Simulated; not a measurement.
The program was given this input:
Input:
```yaml
crystal:
  periodic: [false, false, false]
  atoms:
    - {symbol: Si, position_ang: [0.00000000, 0.00000000, 0.00000000]}
basis:
  gaussian:
    orbitals: cc-pVDZ
magnetization: {spin_polarized: true, initial_magnetization: 2}
correlation: {method: ccsd_t, electrons: outside_noble_gas}
accuracy: high
```

Task: What does this run give for the SCF-reference <S^2>, total energy, number of basis functions, MP2 correlation energy?

Result: 
```yaml
SCF-reference <S^2>: 2.011
total_energy: -288.915089 Ha
number_of_basis_functions: 18
MP2 correlation energy: -0.0449 Eh
```
